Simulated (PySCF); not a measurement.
# [Tl(NC)2]− at several levels of theory

Computed with PySCF 2.14.0 (density fitting, no spin-orbit coupling) at the geometry relaxed with r2SCAN:

```xyz
5
[Tl(NC)2]− (singlet)
Tl   -1.3394    0.1284    0.0000
N     0.2478   -0.0238    1.8018
C     0.5901   -0.0566    2.9335
N     0.2478   -0.0238   -1.8018
C     0.5901   -0.0566   -2.9335
```

```
 level                                              basis    state  HOMO (eV)  gap (eV)  charge on Tl1 (e)  dipole about the centre of mass (D)  largest force component (eV/Å)
r2SCAN     Tl def2-SVP with ECP60, N def2-SVP, C def2-SVP  singlet      -1.89      3.66               0.32                                 8.23                            0.03
r2SCAN  Tl def2-TZVP with ECP60, N def2-TZVP, C def2-TZVP  singlet      -2.17      3.81               0.41                                 8.50                            0.86
r2SCAN          Tl x2c-SVPall, N x2c-SVPall, C x2c-SVPall  singlet      -1.88      3.68               0.36                                 8.31                            0.43
```

Charges are Mulliken's, which hang on the basis. The relaxation used the grid (50, 194), these runs (75, 302) or, all-electron (x2c bases, spin-free X2C Hamiltonian), (99, 590).

Question: Order these levels, in the first row's basis, by the HOMO–LUMO gap they give here, smallest first.
A. revPBE
B. wB97X
C. TPSS
D. M06-L

Answer: A (3.11 eV), C (3.35 eV), D (3.64 eV), B (9.03 eV).

Question: And their other results?

Answer: 
```
 level    state  HOMO (eV)  gap (eV)  charge on Tl1 (e)  dipole about the centre of mass (D)  largest force component (eV/Å)
 wB97X  singlet      -5.17      9.03               0.34                                 8.28                            0.71
  TPSS  singlet      -1.66      3.35               0.27                                 8.13                            0.63
 M06-L  singlet      -1.69      3.64               0.38                                 8.39                            0.26
revPBE  singlet      -1.46      3.11               0.24                                 8.10                            1.16
```

In the first row's basis the gap widens with exact exchange: 3.1 to 3.7 eV for revPBE, TPSS, M06-L, r2SCAN (none); 9.0 eV for wB97X (rising or full at long range).

No frequency check is given that shows the relaxed geometry to be a minimum.

Cost: 7 timed runs behind this (inputs of 5 atoms) took 2.7 to 26 s of wall time each (median 4.2 s), on 2 threads of Arm Neoverse V1. The hosts were shared with other jobs, which can slow a run.
